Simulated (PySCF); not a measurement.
C3H9O2 (SMILES CC(O)C[OH2+]), charge +1, singlet, geometry from GFN2-xTB, with bond 13-5 at 3.0 times its length.

Here is a job for PySCF.
```python
from pyscf import gto, scf

mol = gto.Mole()
mol.atom = '''
    C     1.902567    0.132740    0.229313
    C     0.495829    0.330064   -0.303422
    O    -0.313730    1.127339    0.576643
    C    -0.289970   -0.997735   -0.371701
    O    -1.687398   -0.609817   -0.240323
    H     2.447804    1.072435    0.224056
    H     1.872906   -0.242727    1.248810
    H     2.438898   -0.575065   -0.394909
    H     0.520504    0.797410   -1.294924
    H    -0.084681    2.061373    0.512163
    H    -0.154073   -1.507545   -1.325002
    H     0.006360   -1.653707    0.448339
    H    -1.130182    2.228049    1.182972
    H    -2.187593   -1.218897    0.331666
'''
mol.basis = '6-31g'
mol.charge = 1
mol.spin = 0
mol.verbose = 4
mol.build()

mf = scf.RHF(mol)
mf.kernel()
mo_i, mo_e, stable_i, stable_e = mf.stability(internal=True, external=True, return_status=True, nroots=6, tol=1e-6)
print('internally stable:', stable_i, ' externally stable:', stable_e)
if not stable_e:
    umf = mf.to_uhf() if not hasattr(mf, 'xc') else mf.to_uks()
    umf.scf_summary = {}
    umf.kernel(umf.make_rdm1(mo_e, umf.mo_occ))
```

Question: Predict the number of basis functions from PySCF with HF/6-31G.

Answer: 63

Question: What is the computed HOMO-LUMO gap (HF/6-31G)?

Answer: 8.91 eV

Question: Predict the HOMO energy from HF/6-31G.

Answer: -16.30 eV

Question: What nuclear repulsion energy does HF/6-31G give?

Answer: 203.7189 Eh

Question: What is the computed total energy (HF/6-31G)?

Answer: -267.9612 Eh

Question: What Mulliken (on the basis functions themselves) charges in atom order does HF/6-31G give?

Answer: C1 -0.48, C2 0.11, O3 -0.74, C4 0.02, O5 -0.75, H6 0.20, H7 0.22, H8 0.23, H9 0.25, H10 0.42, H11 0.23, H12 0.20, H13 0.66, H14 0.44
